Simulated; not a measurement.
A set of 12 reactions (substitution), with CCSD(T)/CBS values in kJ/mol:

```tsv
reaction	ΔE
`CCC(=O)N(C)C` + H₂S → `CCC(=O)S` + `CNC`	43.1
`C=CCCCCC` + `[OH][GaH2]` → `C=C[O][GaH2]` + `CCCCC`	31.0
`CC[Se][SiH3]` + `[F][Ge][SH]` → `C[S][Ge][F]` + `C[Se][SiH3]`	14.6
`C/C(S)=C/N` + `C[O][Sn]([OH])([F])[F]` → `C[O][Sn]([F])([F])[O]C` + `N/C=C\S`	69.8
`F[SiH](Cl)C(F)(F)F` + `OCF` → `FCOC(F)(F)F` + `F[SiH2]Cl`	-3.2
`CC[TeH]` + `BNB` → `BN(B)CC` + H₂Te	31.3
`C=CBC[SiH3]` + `CB(O)S` → `C=COB(C)S` + `BC[SiH3]`	89.2
`C=CC(=C)C` + `C#CO` → `C#COC=C` + `C=CC`	56.1
`C#C[SiH2][AlH2]` + CH₃NH₂ → `C#CNC` + `[AlH2][SiH3]`	83.6
`FCSC[SiH3]` + `[SiH3][SeH]` → `FC[Se][SiH3]` + `[SiH3]CS`	11.8
`C#C[SiH2][AlH2]` + `CC(O)O` → `C#COC(C)O` + `[AlH2][SiH3]`	130.4
`C[Si](N)(N)S` + `S[S][GeH3]` → `CS[S][GeH3]` + `N[SiH](N)S`	42.5
```

Computed with an electronic-structure code on PBE0-D4/def2-TZVP structures; ΔE is electronic, products minus reactants. CBS: MP2 limit from def2 TZ/QZ plus the TZ coupled-cluster correction, frozen cores. This one scheme is used for every species. Double bonds are as drawn, so ΔE can hold a change between cis and trans. DFT in def2-TZVPP. B3LYP here is the variant with VWN-RPA as its local correlation; programs differ in this. def2 core potentials past Kr. For Ga, Ge, Se, Sn, Te outer-core shells are correlated without core-valence functions, which leaves a few kJ/mol of doubt a bond. Scalar relativity is left out up to krypton. Each species was taken in one conformer, which may not be the lowest.

Problem. Give the mean, mean absolute and largest difference (level minus CCSD(T)/CBS, kJ/mol) for: PBE-D4, B3LYP-D4, ωB97X-V, ωB97M-V, B2PLYP, PBE, PBE0, HF/def2-TZVPP, MP2/def2-TZVPP, SCS-MP2/def2-TZVPP, CCSD/def2-TZVPP, HF/def2-QZVPP, MP2/def2-QZVPP, CCSD/CBS(def2). (Best estimate.)

Solution. Computed: 
```csv
level,mean,mean absolute,largest
PBE-D4,-6.5,8.2,-21.3
B3LYP-D4,-6.0,6.8,-15.8
ωB97X-V,-6.1,7.0,-16.3
ωB97M-V,-3.8,4.8,-10.9
B2PLYP,-5.1,5.1,-11.7
PBE,-8.1,9.3,-21.4
PBE0,-6.4,6.6,-19.0
HF/def2-TZVPP,-9.3,9.7,-27.8
MP2/def2-TZVPP,1.3,2.5,7.3
SCS-MP2/def2-TZVPP,-1.5,1.8,-6.4
CCSD/def2-TZVPP,-2.5,3.8,-9.4
HF/def2-QZVPP,-9.2,9.8,-27.5
MP2/def2-QZVPP,2.6,2.9,7.6
CCSD/CBS(def2),-0.3,0.9,1.9
```

The largest T1 diagnostic in the set is 0.015, for `C=C[O][GaH2]` (customary mark 0.02).

CCSD(T)/CBS is a level of theory with its own doubt, and the functionals carry their triple-zeta basis error, so these figures describe this set and don't rank the functionals.

Wall-clock times of runs on species here (3 to 21 atoms): PBE-D4/def2-TZVPP single point (46 runs), 0.2 to 11 s each on 2 to 4 threads, plus one NVIDIA H100 GPU for 4 of the runs; wB97X-V/def2-TZVPP single point (46 runs), 0.45 to 21 s each on 2 to 4 threads, plus one NVIDIA H100 GPU for 4 of the runs; MP2/def2-QZVPP single point (39 runs), 4.2 to 55 s each on 2 to 4 threads, plus one NVIDIA H100 GPU for 5 of the runs; PBE0-D4/def2-TZVP vibrational analysis (36 runs), 1.5 s to 6.3 min each on 2 to 4 threads, plus one NVIDIA H100 GPU for 2 of the runs. They ran on various AMD EPYC, Arm Neoverse and Intel Xeon processors (where recorded). Some hosts and some GPUs were shared, so the times are rough. The program was a development build.
